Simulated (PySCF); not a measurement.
Someone meant to run PBE0/6-31G* (PySCF) on C2H5O2, charge +1, singlet, geometry from GFN2-xTB.

PySCF was given this input:
```python
from pyscf import gto, scf, dft

mol = gto.M(
    atom='''
C    -1.43655406   -0.57085730   -0.77556706
O    -0.33559894   -0.48013315    0.17221576
C     0.82559695    0.40137494   -0.06941166
O     1.38634898    0.83593111    0.84500098
H    -2.01571902   -1.45930477   -0.52486677
H    -2.06771214    0.31761023   -0.73548935
H    -0.62989531   -0.45704468    1.11461650
H     0.99195601    0.46039404   -1.14759737
''',
    basis='6-31g*',
    charge=1,
    verbose=4,
)

mf = dft.RKS(mol)
mf.xc = 'pbe0'
mf.kernel()
```

It wrote (shortened):

```
Traceback (most recent call last):
  File "input.py", line 3, in <module>
  File "site-packages/pyscf/gto/mole.py", line 119, in M
  File "site-packages/pyscf/gto/mole.py", line 2604, in build
  File "site-packages/pyscf/gto/mole.py", line 2392, in nelec
RuntimeError: Electron number 31 and spin 0 are not consistent
Note mol.spin = 2S = Nalpha - Nbeta, not 2S+1
```

Task: Why isn't this the intended calculation, and what should change?

Result: The line of atom 5 (H) was lost. The program stops before any SCF cycle: `RuntimeError: Electron number 31 and spin 0 are not consistent`. Mend: put the missing hydrogen line back.
```diff
+H    -1.01888708   -0.69114435   -1.77452457
```
The mended run converges to -229.07311 Eh.
